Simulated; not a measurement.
Cost and result up the ladder for Cu(ox)(H2O)2 (C₂H₄CuO₆) (13 atoms). Charge 0, multiplicity 2. Geometry: PBE-D4/def2-SVP.

Cartesian coordinates in Å:
```
Cu 0.039 -1.165 0.247
O -0.121 0.783 1.243
C 0.217 1.729 0.474
O 0.820 2.779 0.585
C -0.321 1.371 -1.132
O -0.990 2.243 -1.649
O 0.087 0.218 -1.456
O -1.263 -1.991 -1.098
H -1.053 -1.254 -1.731
H -2.202 -1.853 -0.867
O 1.373 -1.289 1.794
H 1.108 -0.374 2.077
H 2.305 -1.197 1.514
```

The program on 4 threads of AMD EPYC 9R45 on a shared host. Times are rough, and most runs start from the orbitals of an earlier one. PBE0-D4/def2-TZVP serves as the yardstick here, not as an exact answer. Differences are given only for rows in sets of like size (and for xTB, whose basis is part of the method), since another set adds its own error. Binding counts from free atoms at the same level (Cu doublet, O triplet, C triplet, H doublet; other spins of the atoms weren't run), without zero-point energy or a counterpoise term.

The 6-31G sets use Cartesian d functions. B3LYP takes the VWN-RPA correlation. Correlated methods freeze 17 core orbitals. No other spin state of charge 0 was run.

Correlated methods converge slowly with the basis.

| level | functions | wall time |
| --- | --- | --- |
| HF/6-31G | 109 | 1.4 s |
| PBE-D4/def2-SVP | 163 | 1.9 s |
| LDA (SPW92)/def2-TZVP | 317 | 2 s |
| PBE0-D4/def2-SVP | 163 | 2.2 s |
| B3LYP-D4/6-31G | 109 | 3.2 s |
| PBE-D4/def2-TZVP (with forces) | 317 | 3.9 s |
| r2SCAN-D4/def2-TZVP | 317 | 6.5 s |
| PBE0-D4/def2-TZVP | 317 | 8.5 s |
| MP2/def2-TZVP | 317 | 9.5 s |
| r2SCANh-D4/def2-TZVP | 317 | 11 s |

(1) Estimate what each level gives for the binding energy per atom (eV).

## Answers

(1) 
| level | binding energy per atom (eV) | difference from PBE0-D4/def2-TZVP (eV) |
| --- | --- | --- |
| HF/6-31G | 2.16 | – |
| PBE-D4/def2-SVP | 4.52 | – |
| LDA (SPW92)/def2-TZVP | 5.09 | 0.95 |
| PBE0-D4/def2-SVP | 4.25 | – |
| B3LYP-D4/6-31G | 3.91 | – |
| PBE-D4/def2-TZVP (with forces) | 4.39 | 0.25 |
| r2SCAN-D4/def2-TZVP | 4.22 | 0.08 |
| PBE0-D4/def2-TZVP | 4.14 | 0.00 |
| MP2/def2-TZVP | 4.17 | 0.03 |
| r2SCANh-D4/def2-TZVP | 4.14 | 0.00 |
